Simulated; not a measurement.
Species: Bh I. Configuration: [Rn] 5f14 6d5 7s2.

Method: scalar-relativistic Kohn-Sham, PBE, spin-polarised, spherical densities, finite nucleus; open shells are filled with parallel spins first (spin-orbit coupling, left out, can overturn this in heavy ions); Fermi nuclear charge, rms radius 5.97 fm (estimated from 0.836 A^(1/3) + 0.57 fm); computed with a radial shooting solver on a logarithmic mesh with Libxc functionals.

Energy parts (hartree):
total: -41480.0481
kinetic: 52903.7178
electron-nucleus: -108763.3104
Hartree: 15004.8691
exchange-correlation: -625.3245

Orbitals (lengths in bohr, moments of r in powers of bohr; r(90%) holds 90 % of the orbital's charge):
1s up: occ. 1; eigenvalue (hartree) -6242.418; r(90%) 0.0202; <1/r> 166.8; <r^4> 8.307e-08
1s down: occ. 1; eigenvalue (hartree) -6242.418; r(90%) 0.0202; <1/r> 166.8; <r^4> 8.307e-08
2s up: occ. 1; eigenvalue (hartree) -1242.737; r(90%) 0.0707; <1/r> 39.42; <r^4> 0.00001044
2s down: occ. 1; eigenvalue (hartree) -1242.733; r(90%) 0.0707; <1/r> 39.42; <r^4> 0.00001044
2p up: occ. 3; eigenvalue (hartree) -963.2113; r(90%) 0.0725; <1/r> 29.47; <r^4> 0.00001160
2p down: occ. 3; eigenvalue (hartree) -963.2077; r(90%) 0.0725; <1/r> 29.47; <r^4> 0.00001160
3s up: occ. 1; eigenvalue (hartree) -328.5203; r(90%) 0.172; <1/r> 14.21; <r^4> 0.0003689
3s down: occ. 1; eigenvalue (hartree) -328.5191; r(90%) 0.172; <1/r> 14.21; <r^4> 0.0003689
3p up: occ. 3; eigenvalue (hartree) -253.3763; r(90%) 0.187; <1/r> 11.50; <r^4> 0.0005119
3p down: occ. 3; eigenvalue (hartree) -253.3751; r(90%) 0.187; <1/r> 11.50; <r^4> 0.0005119
3d up: occ. 5; eigenvalue (hartree) -203.1467; r(90%) 0.177; <1/r> 10.43; <r^4> 0.0004075
3d down: occ. 5; eigenvalue (hartree) -203.1441; r(90%) 0.177; <1/r> 10.43; <r^4> 0.0004075
4s up: occ. 1; eigenvalue (hartree) -91.13818; r(90%) 0.356; <1/r> 6.229; <r^4> 0.006968
4s down: occ. 1; eigenvalue (hartree) -91.13511; r(90%) 0.356; <1/r> 6.228; <r^4> 0.006968
4p up: occ. 3; eigenvalue (hartree) -66.76752; r(90%) 0.397; <1/r> 5.191; <r^4> 0.01076
4p down: occ. 3; eigenvalue (hartree) -66.76477; r(90%) 0.397; <1/r> 5.191; <r^4> 0.01076
4d up: occ. 5; eigenvalue (hartree) -47.62809; r(90%) 0.419; <1/r> 4.662; <r^4> 0.01311
4d down: occ. 5; eigenvalue (hartree) -47.62477; r(90%) 0.419; <1/r> 4.662; <r^4> 0.01311
4f up: occ. 7; eigenvalue (hartree) -29.17884; r(90%) 0.415; <1/r> 4.313; <r^4> 0.01239
4f down: occ. 7; eigenvalue (hartree) -29.17572; r(90%) 0.415; <1/r> 4.313; <r^4> 0.01239
5s up: occ. 1; eigenvalue (hartree) -22.32394; r(90%) 0.698; <1/r> 2.926; <r^4> 0.1056
5s down: occ. 1; eigenvalue (hartree) -22.31630; r(90%) 0.699; <1/r> 2.926; <r^4> 0.1056
5p up: occ. 3; eigenvalue (hartree) -14.33790; r(90%) 0.807; <1/r> 2.433; <r^4> 0.1872
5p down: occ. 3; eigenvalue (hartree) -14.33147; r(90%) 0.807; <1/r> 2.433; <r^4> 0.1871
5d up: occ. 5; eigenvalue (hartree) -7.54281; r(90%) 0.938; <1/r> 2.063; <r^4> 0.3381
5d down: occ. 5; eigenvalue (hartree) -7.53665; r(90%) 0.937; <1/r> 2.063; <r^4> 0.3368
5f up: occ. 7; eigenvalue (hartree) -1.32295; r(90%) 1.28; <1/r> 1.571; <r^4> 1.239
5f down: occ. 7; eigenvalue (hartree) -1.30516; r(90%) 1.27; <1/r> 1.580; <r^4> 1.174
6s up: occ. 1; eigenvalue (hartree) -3.58351; r(90%) 1.49; <1/r> 1.277; <r^4> 2.198
6s down: occ. 1; eigenvalue (hartree) -3.54663; r(90%) 1.48; <1/r> 1.286; <r^4> 2.136
6p up: occ. 3; eigenvalue (hartree) -1.62640; r(90%) 1.93; <1/r> 0.9730; <r^4> 6.030
6p down: occ. 3; eigenvalue (hartree) -1.55255; r(90%) 1.90; <1/r> 0.9857; <r^4> 5.802
6d up: occ. 5; eigenvalue (hartree) -0.19467; r(90%) 3.39; <1/r> 0.5951; <r^4> 61.13
6d down: occ. 0; eigenvalue (hartree) -0.09848; r(90%) 3.77; <1/r> 0.5728; <r^4> 103.0
7s up: occ. 1; eigenvalue (hartree) -0.29415; r(90%) 4.15; <1/r> 0.4468; <r^4> 128.9
7s down: occ. 1; eigenvalue (hartree) -0.21406; r(90%) 4.50; <1/r> 0.4200; <r^4> 178.3

The highest occupied level is 6d up at -5.297 eV. The spin density at the nucleus is 4.8 e/bohr^3 (1s -0.1, 2s -7.2, 3s 2.7, 4s 4.3, 5s 1.3, 6s -132.4, 7s 136.1).

The calculation behind this needed 0.88 s (wall time) on one thread (processor not recorded).
